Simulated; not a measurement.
Input (RI-MP2/def2-TZVPPD): A basis named .json is the Basis Set Exchange file of that set.

Input:
```yaml
crystal:
  periodic: [false, false, false]
  atoms:
    - {symbol: Sr, position_ang: [0.00000000, 0.00000000, 0.00000000]}
basis:
  gaussian:
    orbitals: def2-TZVPPD.json
    fitting: {mean_field: def2-universal-jkfit, correlation: def2-TZVPPD-RIFIT.json}
total_charge: 1
magnetization: {spin_polarized: true, initial_magnetization: 1}
correlation: {method: mp2, electrons: outside_noble_gas}
scf: {lower_state_search: full}
```

End of the output:

```
Functional definition: HF
integrals: 0.00 GiB planned
111 factors; integrals over basis functions are off by at most 8.7e-1 eV
109 factors; integrals over basis functions are off by at most 3.8e-1 eV
mean field: 0.05 GiB planned
mean field evaluation 1: about -821.0173 eV, gradient 8.4e-1 eV
mean field evaluation 2: about -821.0392 eV, gradient 3.4e-1 eV
mean field evaluation 4: about -821.0436 eV, gradient 2.1e-5 eV
mean field evaluation 8: about -791.4952 eV, gradient 1.8e1 eV
mean field evaluation 16: about -818.7473 eV, gradient 2.9e0 eV
mean field evaluation 32: about -821.0336 eV, gradient 1.2e0 eV
mean field -821.04358238 eV, -30.1727951292 hartree, gradient 5.3e-7 eV, S^2 0.750366; 4 other end points of the search recorded, 0 dependent functions left out
4 core orbitals not correlated
reference -821.04358238 eV, -30.1727951292 hartree; 1, 0 occupied and 35, 36 virtual orbitals, 109 factors
second order 0.00000000 eV of doubles, -0.00000000 eV of singles
Total energy: -821.04358238 eV, -30.1727951292 hartree
```
